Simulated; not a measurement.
The gradient vanishes at this geometry of CaH2.

```xyz
3

Ca     0.0000     0.0000     0.0005
H      2.0608     0.0000    -0.0003
H     -2.0608     0.0000    -0.0003
```
Charge 0, spin multiplicity 1.

Problem. Minimum or saddle, according to frozen-core CCSD(T)/def2-TZVP, restricted as run?

Solution. Minimum. Modes (cm⁻¹): 69, 69, 1250, 1318. Frozen core orbitals: 5, fewer than the noble-gas cores hold.
